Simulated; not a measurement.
`[F][AlH][SbH2]` + `CN[SiH3]` → `C[N]([SiH3])[AlH][F]` + stibine  (cleavage of the Al–Sb bond)

Gas-phase electronic energies from the program, PBE0-D4/def2-TZVP geometries. CCSD(T)/CBS adds triple-zeta CCSD(T) − MP2 to the extrapolated MP2 energy (def2 sets, frozen cores). DFT in def2-TZVPP. B3LYP here is the variant with VWN-RPA as its local correlation; programs differ in this. def2 core potentials past Kr. For Sb outer-core shells are correlated without core-valence functions, which leaves a few kJ/mol of doubt a bond. Each species was taken in one conformer, which may not be the lowest.

CCSD(T)/CBS gives -36.6 kJ/mol.

Another level gave -39.9 kJ/mol. Which?
A. r2SCAN-D4/def2-TZVPP
B. B3LYP/def2-TZVPP
C. PBE-D4/def2-TZVPP
D. CCSD(T)/def2-TZVPP

A. r2SCAN-D4 -39.9, CCSD(T)/def2-TZVPP -45.0, PBE-D4 -29.2, B3LYP -35.0 kJ/mol.

Largest T1 diagnostic among the species: 0.014.

The D4 term adds −6.0 kJ/mol with B3LYP and −3.2 kJ/mol with PBE0; it sums over pairs of atoms, weighted by their polarisabilities, and B3LYP, whose exchange is more repulsive, gets the larger term. In def2-TZVPP, CCSD(T) changes the Hartree–Fock value by −7.6 kJ/mol (the triples alone add −0.9 kJ/mol) and MP2 changes it by −5.4 kJ/mol.

CCSD(T)/CBS has its own doubt, a few kJ/mol and more with outer-core shells, so smaller differences from it don't rank the levels.

Wall times of runs on species here (4 to 12 atoms): PBE-D4/def2-TZVPP single point (4 runs), 0.4 to 4.6 s each on 2 to 4 threads; PBE0-D4/def2-TZVP vibrational analysis (3 runs), 3.5 s to 2.8 min each on 2 threads. They ran on Arm Neoverse V1 or Intel Xeon Platinum 8259CL (where recorded). Some hosts were shared with other jobs. The program was a development build.
